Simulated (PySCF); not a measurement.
The group X on NC-X is varied. Isolated molecules, 0 K electronic values unless said otherwise. Strings in code marks are SMILES.

These are PBE-D3(BJ)/def2-TZVP // B3LYP-D3(BJ)/def2-TZVP (PySCF) values and carry that method's errors. Excitations are Tamm–Dancoff values on a coarser integration grid. The basis has no diffuse functions, so Rydberg states are missing or too high.

```
species                    S1 excitation (TDA) (eV)  LUMO (eV)  S1 oscillator strength  S1–T1 gap (TDA) (eV)
-------------------------  ------------------------  ---------  ----------------------  --------------------
X = hydroxy (`N#CO`)                           6.34        [?]                     [?]                  0.30
X = methoxy (`COC#N`)                          6.68      -0.61                   0.011                   [?]
X = amino (`N#CN`)                              [?]      -0.67                   0.002                  0.32
X = mercapto (`N#CS`)                          5.15      -2.03                   0.000                   [?]
X = methylthio                                 4.72      -1.88                   0.000                   [?]
X = methylamino                                5.66        [?]                   0.002                  0.27
X = thioformyl (`N#CC=S`)                      1.86      -4.77                   0.000                  0.58
X = AlH2 (`N#[C][AlH2]`)                       4.69        [?]                   0.000                  0.35
```

Q: Complete the blanks.

A: 
- X = hydroxy (`N#CO`), LUMO (eV): -1.33
- X = hydroxy (`N#CO`), S1 oscillator strength: 0.003
- X = methoxy (`COC#N`), S1–T1 gap (TDA) (eV): 0.43
- X = amino (`N#CN`), S1 excitation (TDA) (eV): 6.08
- X = mercapto (`N#CS`), S1–T1 gap (TDA) (eV): 0.42
- X = methylthio, S1–T1 gap (TDA) (eV): 0.40
- X = methylamino, LUMO (eV): -0.57
- X = AlH2 (`N#[C][AlH2]`), LUMO (eV): -3.35
